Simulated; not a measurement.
The numbers below are computed, except where a source is named.
The astatine ion At63+, 22 electrons, occupied as [Ar] 3d4 (the NIST ground configuration).

Level of theory: scalar-relativistic Kohn-Sham, exchange-only LDA, spin-polarised, spherical densities, point nucleus; open shells are filled with parallel spins first (spin-orbit coupling, left out, can overturn this in heavy ions) (a radial shooting solver on a logarithmic mesh with Libxc functionals).

Energy parts (hartree):
part                   energy
total             -18771.6379
kinetic            21962.4494
electron-nucleus  -42817.2950
Hartree             2308.4172
exchange            -225.2095

Orbitals (lengths in bohr, moments of r in powers of bohr; <r^-3> diverges for s and p1/2; r(max) is where P^2 peaks):
| orbital | occ. | eigenvalue (hartree) | r(max) | <r^-3> |
|---|---|---|---|---|
| 1s up | 1 | -3692.768 | 0.009298 | - |
| 1s down | 1 | -3692.738 | 0.009298 | - |
| 2s up | 1 | -804.7254 | 0.05421 | - |
| 2s down | 1 | -803.8176 | 0.05418 | - |
| 2p up | 3 | -709.7759 | 0.04543 | 34530 |
| 2p down | 3 | -709.0103 | 0.04539 | 34610 |
| 3s up | 1 | -304.8153 | 0.1491 | - |
| 3s down | 1 | -303.7491 | 0.1492 | - |
| 3p up | 3 | -277.4185 | 0.1488 | 9175 |
| 3p down | 3 | -276.3653 | 0.1489 | 9126 |
| 3d up | 4 | -254.4917 | 0.1194 | 1111 |
| 3d down | 0 | -253.1924 | 0.1195 | 1108 |

The highest occupied level is 3d up at -6925.1 eV. Summed over all electrons, <r^2> = 0.3618 bohr^2, which gives a Langevin (diamagnetic) susceptibility term of -0.287 x 10^-6 cm^3/mol.

Cost: the run behind this took 0.14 s (wall time) on one thread (processor not recorded).
